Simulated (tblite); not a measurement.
Compound: C7H11N2P.
Bonds: C1–C2, C2–C3 (aromatic), C3–N4 (aromatic), N4–C5 (aromatic), C5–P6 (aromatic), P6–C7 (aromatic), C7–N8, N8–C9, N8–C10, C2–C7 (aromatic). Hydrogens: H11, H12, H13 on C1; H14 on C3; H15 on C5; H16, H17, H18 on C9; H19, H20, H21 on C10.

Computed geometry: GFN2-xTB, gas phase.

**Question.** Give the optimised bond lengths and angles.

**Answer.** 
```tsv
bond	length (Å)
C1–C2	1.504
C2–C3	1.390
C3–N4	1.321
N4–C5	1.309
C5–P6	1.738
P6–C7	1.771
C7–N8	1.388
N8–C9, N8–C10	1.446
C2–C7	1.403
C1–H11, C1–H12, C1–H13	1.088
C3–H14	1.084
C5–H15	1.087
C9–H16 and 3 like bonds	1.089
C9–H17, C10–H21	1.098
```

Bonds in one row agree within 0.01 Å and their mean is given. A selection of angles:
```tsv
angle	degrees
C2–C1–H11	110.7
C2–C1–H13	109.3
H11–C1–H12	108.9
H12–C1–H13	107.3
C1–C2–C3	117.0
C1–C2–C7	121.4
C3–C2–C7	121.5
C2–C3–N4	127.6
C2–C3–H14	118.3
N4–C3–H14	114.1
C3–N4–C5	120.7
N4–C5–P6	128.9
N4–C5–H15	115.1
P6–C5–H15	116.1
C5–P6–C7	99.2
P6–C7–N8	118.2
C2–C7–P6	121.7
C2–C7–N8	119.9
C7–N8–C9	116.9
C7–N8–C10	118.8
C9–N8–C10	111.9
N8–C9–H16	109.5
N8–C9–H17	112.5
N8–C9–H18	108.5
H16–C9–H17	108.7
H19–C10–H21	108.4
```

Dihedral angles: P6–C7–N8–C9 15° (synperiplanar). The mirror-image conformer, all signs reversed, is as good.

The 5 C–N bonds span 1.309 Å (N4–C5, aromatic) to 1.449 Å (N8–C10, drawn single), a spread of 0.140 Å. The 2 C–P bonds span 1.738 Å (C5–P6, aromatic) to 1.771 Å (P6–C7, aromatic), a spread of 0.033 Å. P6 (phosphorus bonded to 2 C) is bent (angle 99.2°). The 6-membered ring C2–C3–N4–C5–P6–C7 has internal angles of 99.2° to 128.9°; it is almost planar, 0.03 Å rms from its mean plane, widest ring torsion 7°. Of the pairs four or more bonds apart, C1···H20 is among the closest relative to their van der Waals radii: 2.51 Å, 86 % of the sum of Bondi's values. N8 (aniline-type nitrogen) is pyramidal (angles 118.8°, 116.9° and 111.9°, sum 347.5°, 0.29 Å off the plane of its three neighbours). The C–C distances run from 1.390 Å (C2–C3, aromatic) to 1.504 Å (C1–C2, drawn single), a spread of 0.114 Å.

Point group: C1 (no symmetry element, even within 0.4 Å). Its GFN2-xTB frequencies are all real (lowest 71 cm⁻¹).
